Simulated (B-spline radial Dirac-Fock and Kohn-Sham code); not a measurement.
Z = 93 (neptunium), transition energy 200 keV. These are calculated numbers from a radial B-spline solver; the model is a Dirac-Hartree-Slater potential of the neutral atom with a Latter tail (no hole, which puts coefficients of high multipoles low close above an edge), finite nucleus with surface currents. Subshells that would emit electrons below 1 keV are left out.

Problem. A pure transition shows α(K) = 0.681, L1/L2 = 0.0813 and L1/L3 = 0.245. What is its multipolarity?
A. M1
B. E4
C. M4
D. E2
E. E1
F. M3
G. M2
H. E3

Solution. B. For comparison, α(K), L1/L2, L1/L3 are E1 0.0787, 2.64, 3.77; E2 0.152, 0.141, 0.296; E3 0.317, 0.0907, 0.245; M1 2.71, 7.72, 194; M2 9.40, 6.69, 7.40; M3 20.2, 5.00, 1.41; M4 40.0, 3.95, 0.585.
